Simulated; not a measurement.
A set of 12 reactions (group exchange), with CCSD(T)/CBS values in kJ/mol:

| reaction | ΔE |
| --- | --- |
| `B[TeH]` + `C=[Se]` → `[Se]=C[TeH]` + BH₃ | 90.8 |
| `CCO[Si](C)(F)F` + `BCC#C` → `C#CCBCC` + `C[Si](O)(F)F` | -89.0 |
| `CC[TeH]` + `O[SiH](O)O` → `O[Si](O)(O)[TeH]` + `CC` | -89.9 |
| `C#CSB[SiH2]C` + `NBF` → `C[SiH2]B(N)F` + `BSC#C` | 19.6 |
| `CC[Se][SiH3]` + `BC=C` → `B/C=C/[Se][SiH3]` + `CC` | -16.2 |
| `[SiH3]P` + `[OH][SnH]([F])[F]` → `[OH][Sn]([F])([F])[SiH3]` + PH₃ | -25.2 |
| `CB1O[SiH]1[GeH3]` + `[Cl][SnH3]` → `[Cl][SnH2][GeH3]` + `CB1O[SiH2]1` | -32.1 |
| `BC[SiH2]F` + `CC(C)S[SiH3]` → `BC[SiH2]S[SiH3]` + `CC(C)F` | 88.0 |
| `COB(C)OC` + `BCC#C` → `BB(C)OC` + `C#CCOC` | 250.8 |
| `C[Se]CC=S` + `[SnH4]` → `C[Se][SnH3]` + `CC=S` | -106.3 |
| `[SiH3][SiH2]BCl` + SiH₄ → `[SiH3]B[SiH2][SiH3]` + HCl | 106.5 |
| `OB(F)[SiH2]S` + `OC1=CC1` → `OB(O)F` + `S[SiH2]C1=CC1` | -244.0 |

Isolated molecules relaxed with PBE0-D4/def2-TZVP; ΔE leaves out vibrations. CBS: MP2 limit from def2 TZ/QZ plus the TZ coupled-cluster correction, frozen cores. This one scheme is used for every species. DFT in def2-TZVPP. B3LYP here is the variant with VWN-RPA as its local correlation; programs differ in this. def2 core potentials past Kr. For Ge, Se, Sn, Te outer-core shells are correlated without core-valence functions, which leaves a few kJ/mol of doubt a bond. Scalar relativity is left out up to krypton. One conformer a species, not always the lowest.

(1) Give the mean, mean absolute and largest difference (level minus CCSD(T)/CBS, kJ/mol) for: PBE-D4, PBE0-D4, B3LYP-D4, ωB97X-V, ωB97M-V, r2SCAN, PBE0, SCS-MP2/def2-TZVPP, CCSD(T)/def2-TZVPP, HF/def2-QZVPP, SCS-MP2/def2-QZVPP, HF/CBS(def2), MP2/CBS(def2), CCSD/CBS(def2). (Estimate.)

The largest T1 diagnostic in the set is 0.016, for `CC=S` (customary mark 0.02).

CCSD(T)/CBS is a level of theory with its own doubt, and the functionals carry their triple-zeta basis error, so these figures describe this set and don't rank the functionals.

Answers

(1) Computed: 
| level | mean | mean absolute | largest |
| --- | --- | --- | --- |
| PBE-D4 | -2.2 | 11.4 | 33.9 |
| PBE0-D4 | -1.6 | 7.6 | 20.7 |
| B3LYP-D4 | -1.0 | 6.1 | 11.7 |
| ωB97X-V | 1.0 | 5.6 | 16.5 |
| ωB97M-V | 0.5 | 3.9 | -10.1 |
| r2SCAN | -1.9 | 6.6 | -13.7 |
| PBE0 | -1.3 | 7.2 | 22.0 |
| SCS-MP2/def2-TZVPP | 2.1 | 4.7 | 10.1 |
| CCSD(T)/def2-TZVPP | 2.1 | 3.3 | 11.7 |
| HF/def2-QZVPP | 1.7 | 9.7 | 27.7 |
| SCS-MP2/def2-QZVPP | 1.0 | 4.4 | 9.4 |
| HF/CBS(def2) | 1.7 | 9.8 | 27.7 |
| MP2/CBS(def2) | -0.8 | 6.5 | -11.4 |
| CCSD/CBS(def2) | -0.2 | 2.0 | -4.8 |

Wall-clock times of runs on species here (2 to 15 atoms): PBE-D4/def2-TZVPP single point (46 runs), 0.25 to 16 s each on 2 to 4 threads, plus one NVIDIA H100 GPU for 3 of the runs; B97M-V/def2-TZVPP single point (33 runs), 0.7 to 17 s each on 2 to 4 threads; MP2/def2-QZVPP single point (36 runs), 3.8 to 96 s each on 2 to 4 threads, plus one NVIDIA H100 GPU for 4 of the runs; PBE0-D4/def2-TZVP vibrational analysis (33 runs), 1.5 s to 4.9 min each on 2 to 4 threads. They ran on various AMD EPYC, Arm Neoverse and Intel Xeon processors (where recorded). Some hosts and some GPUs were shared with other jobs. The program was a development build.
